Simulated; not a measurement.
# Which is lower?

The two ends of one reaction step of CH4BFO2, closed shell (PBE0-D4/def2-TZVP).

A:

```tsv
atom	x (Å)	y (Å)	z (Å)
B1	0.1929	-1.0427	-0.1792
O2	0.9668	-1.9054	-0.8809
O3	0.3442	0.2963	-0.3103
C4	-0.4450	1.2254	0.4073
H5	0.2095	1.8434	1.0248
F6	-0.7194	-1.5630	0.6416
H7	1.5946	-1.4489	-1.4455
H8	-0.9674	1.8680	-0.3039
H9	-1.1763	0.7268	1.0460
```

B:

```
atom    x (Å)    y (Å)    z (Å)
  B1  -0.2771  -0.5774   0.2595
  O2   1.2906  -0.7308  -0.3673
  O3  -1.0717  -0.1727  -0.7975
  C4  -0.8002   0.8552   0.2434
  H5   1.9573  -0.2934   0.1749
  F6  -0.3888  -1.6564   1.0550
  H7   1.2382  -0.2769  -1.2197
  H8  -0.2518   1.7159  -0.1405
  H9  -1.6964   1.1364   0.7922
```

Program: an electronic-structure code. Basis: def2-TZVPP. Cores are frozen in the correlated methods. B3LYP uses VWN-RPA correlation.

Which structure is lower at CCSD(T), and by how much? (Judge from chemistry; the value comes from the calculation.)

The calculation gives: A, by 2.974 eV (electronic energy, against the other). By their contacts, A is CH₄BFO₂ ([CH3][O][B]([OH])[F]) and B is CH₄BFO₂ ([OH2][B]1([F])[CH2][O]1).

All methods give the same order:

```
      method  E(B) − E(A) (eV)
       SPW92             2.750
      PBE-D4             2.777
     BLYP-D4             2.956
   r2SCAN-D4             2.928
      B97M-V             2.955
     PBE0-D4             2.910
    B3LYP-D4             3.055
  r2SCAN0-D4             3.008
    BHLYP-D4             3.223
CAM-B3LYP-D4             3.083
     wB97X-V             2.961
     wB97M-V             2.931
      B2PLYP             3.041
    PBE-QIDH             2.985
  RPA on PBE             2.922
          HF             3.503
         MP2             2.939
        CCSD             3.050
     CCSD(T)             2.974
```

T1 diagnostic: at most 0.012.

Labels in which every atom is bracketed show which atoms are joined, not bond orders.

For scale, one of the runs: CCSD(T)/def2-TZVPP, 211 basis functions, launched by `dft run in.yaml --threads 4 --pin off --events-out ev --progress --plain --max-ram 9574MiB`. Time: 87 s of wall clock on 4 CPU threads of an Arm Neoverse V1; the host was shared. Peak host memory: 3.3 GiB.
